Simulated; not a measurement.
PBE against CCSD(T) for H2N (charge +1). Each level is taken at its own relaxed geometries (where no basis is named, def2-TZVP; correlated levels with the program's default frozen cores; DFT functionals carry a dispersion term only where D3 is named; B3LYP without a tag has the VWN-RPA local term).

The structure compared is the lowest at CCSD(T) among those that both levels reach and that pass the checks made (modes over 15 cm⁻¹, clear bonding, no singlet with degenerate open orbitals and, where defined, T1 under 0.022 for singlets or 0.03 for open shells and <S²> within 0.1 of the pure value). Its geometry at PBE:

```xyz
3

N     -0.0029     0.1547     0.0043
H     -1.0156    -0.0961     0.0041
H      1.0183    -0.0585    -0.0084
```
Charge +1, spin multiplicity 3.

| quantity | B3LYP/6-31G* | LDA/6-31G* | PBE | r2SCAN | r2SCANh | CAM-B3LYP | MP2 | CCSD(T) |
|---|---|---|---|---|---|---|---|---|
| mean N–H bond of the triplet (Å) | 1.038 | 1.051 | 1.043 | 1.035 | 1.032 | 1.037 | 1.031 | ___ |
| highest mode of the triplet (cm⁻¹) | 3507 | 3404 | 3404 | 3485 | 3510 | 3463 | 3540 | ___ |
| harmonic zero-point energy of the triplet (kcal/mol) | 10.65 | 10.19 | 10.30 | 10.59 | 10.68 | 10.48 | 10.90 | ___ |

**Question.** Estimate the withheld CCSD(T) values from the levels shown.

**Answer.** 
- mean N–H bond of the triplet (Å), CCSD(T): 1.035
- highest mode of the triplet (cm⁻¹), CCSD(T): 3481
- harmonic zero-point energy of the triplet (kcal/mol), CCSD(T): 10.64

PBE − CCSD(T): mean N–H bond of the triplet (Å) +0.008; highest mode of the triplet (cm⁻¹) -77; harmonic zero-point energy of the triplet (kcal/mol) -0.34.

Open shells are unrestricted. CCSD(T) started from a stationary point reached with r2SCANh/def2-TZVP; MP2 started from a stationary point reached with r2SCANh/def2-TZVP. Only some starts were tried; other isomers or loose complexes may lie lower. Multiplicity 1 is left out (<S²> = 0.975 at PBE). Modes are matched by rank, not by symmetry. The multiplicity alone is fixed; the levels may sit in different spatial states. 

CCSD(T) is a level with limits of its own, so these are differences from it and not errors. Differences are taken before rounding.
Like structures have the same bonds, angles within 12° and torsions within 30°; open shells and d-metal species must also agree within 0.045 Å and 12 % in the top mode, and such a diatomic may not be both longer by over 0.015 Å and stiffer by over 3 % at one level, to screen out the grossest mismatches of electronic state.
Bonds are judged by distance (1.2 times the sum of covalent radii, 1.32 for bridging hydrogen, 1.5 where pieces are held stiffly; atoms across a flat four-ring of two O, N, S or halogen bridges, and doubly bridged s-block atoms, are not joined).
